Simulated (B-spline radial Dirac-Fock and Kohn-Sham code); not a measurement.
**X-ray scattering factor of Cf⁴¹⁺**

System: the Cf⁴¹⁺ ion, configuration [Kr] 4d10 4f11.

The computed values come from a B-spline atomic structure program: Dirac-Fock orbitals of the configuration average with a finite nucleus. f₀ is the Fourier transform of the spherical electron density, S the Waller-Hartree incoherent function, and s = sin θ/λ.

```
s (Å⁻¹)      f₀       S
      0  57.000   0.000
   0.06  56.911   0.063
   0.08  56.841   0.112
    0.1  56.752   0.175
   0.12  56.644   0.252
   0.15  56.444   0.393
   0.18  56.202   0.563
   0.22  55.815   0.835
   0.27  55.228   1.244
   0.34  54.228   1.938
   0.41  53.033   2.757
   0.51  51.033   4.108
   0.62  48.507   5.781
   0.76  44.947   8.083
   0.94  40.104  11.131
   1.15  34.550  14.576
   1.42  28.237  18.611
   1.74  22.519  22.798
   2.14  17.945  27.347
   2.63  14.840  32.125
   3.23  12.447  36.797
   3.96   9.959  40.902
   4.87   7.455  44.433
```

f₀ starts at the number of electrons, 57, and has fallen to half at s ≈ 1.41 Å⁻¹. The sum of ⟨r²⟩ over the electrons is 3.374 bohr².
